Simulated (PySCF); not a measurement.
C3H5FOSi, SMILES C#C[Si@H](O)CF. Heavy atoms are numbered as in [CH:1]#[C:2][Si@H:3]([OH:4])[CH2:5][F:6]. Hydrogens are named by the atom that carries them.

Geometry: PBE-D3(BJ)/def2-SVP. The structure was generated by enumeration; whether it is a known compound was not checked. The values are those of a single conformer.

Level of theory: B3LYP/def2-TZVP in PySCF.

ESP charges are fitted to the potential on shells at 1.4 to 2.0 van der Waals radii. Atomic charges (e), one atom of each kind:

| atom | ESP fit | IAO | Mulliken | meta-Löwdin | Löwdin |
|---|---|---|---|---|---|
| C1 (CH) | -0.31 | -0.17 | -0.14 | -0.14 | -0.08 |
| C2 | -0.22 | -0.36 | -0.21 | -0.32 | -0.19 |
| Si3 (SiH) | 0.72 | 1.19 | 0.52 | 1.03 | 0.22 |
| O4 (OH) | -0.71 | -0.79 | -0.54 | -0.75 | -0.13 |
| C5 (CH2) | -0.04 | -0.24 | -0.05 | -0.15 | -0.41 |
| F6 | -0.24 | -0.33 | -0.25 | -0.32 | 0.06 |
| H on C1 | 0.30 | 0.21 | 0.19 | 0.18 | 0.13 |
| H on Si3 | -0.13 | -0.16 | -0.06 | -0.12 | -0.03 |
| H on O4 | 0.44 | 0.37 | 0.32 | 0.35 | 0.19 |
| H on C5 | 0.10 | 0.15 | 0.11 | 0.12 | 0.13 |

Question: Give the Mayer and Wiberg (Löwdin basis) orders of the bonds. (The exact figures need the calculation; the answer reports its results.)

Answer: 
```
bond    Mayer  Wiberg
------  -----  ------
C1–C2    2.79    3.00
C2–Si3   0.96    1.13
Si3–O4   1.17    1.62
Si3–C5   0.95    1.09
C5–F6    0.94    1.64
```
